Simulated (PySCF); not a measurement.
CH$_{2}$O, charge +1, doublet, at the geometry optimised at the base level (a state made from the parent by changing its charge; the spin is typed, not shown lowest). Base run: HF/def2-SVP, frequencies (PySCF).

PySCF was given this input:
```python
from pyscf import gto, scf
from pyscf.hessian import thermo

mol = gto.M(
    atom='''
O    -0.03307425    0.01571555    0.66501250
C     0.02664184   -0.01265913   -0.53567831
H     0.02697616    0.94458774   -1.07718863
H     0.07776679   -0.99435738   -1.02884148
''',
    basis='def2-svp',
    charge=1,
    spin=1,
    verbose=3,
)

mf = scf.UHF(mol)
mf.kernel()
hess = mf.Hessian().kernel()
freq = thermo.harmonic_analysis(mf.mol, hess)
print('frequencies / cm-1', freq['freq_wavenumber'].round(1))
th = thermo.thermo(mf, freq['freq_au'], 298.15, 101325)
thermo.dump_thermo(mf.mol, th)
```

The base run was repeated with changes; each row names its change, and settings that it needs were set with it.

```
change                                             lowest frequency (cm⁻¹, imaginary negative)  highest frequency (cm⁻¹)  ZPE (kcal/mol)  G - E (kcal/mol)  S (cal/mol/K)  symmetry number
-------------------------------------------------  -------------------------------------------  ------------------------  --------------  ----------------  -------------  ---------------
base                                                                                      1045                      3287           17.03              3.43           53.7                2
rotations projected out = off                                                               -3                      3287           17.03             -2.26           76.7                2
temperature (K) = 200                                                                     1045                      3287           17.03              8.54           50.4                2
geometry = optimised, then displaced by 0.05 Å                                            1122                      3031           15.78              1.69           55.3                1
isotope = D at atom 3                                                                      877                      3217           15.19                 -              -                -
basis, same geometry = STO-3G                                                              965                      3709           18.22              4.61           53.7                2
geometry = the start, not optimised at this level                                          983                      2816           16.03              2.48           53.5                2
basis, same geometry = cc-pVDZ                                                            1038                      3272           16.98              3.38           53.7                2
basis, same geometry = def2-TZVP                                                          1073                      3161           16.76              3.16           53.7                2
```

Harmonic values, unscaled, for an ideal gas; the base geometry was optimised at the base level, and rows that don't name a geometry use it.

Open shells are given as the SCF converged; they aren't shown to be the lowest states, and a large step between rows can be another state.
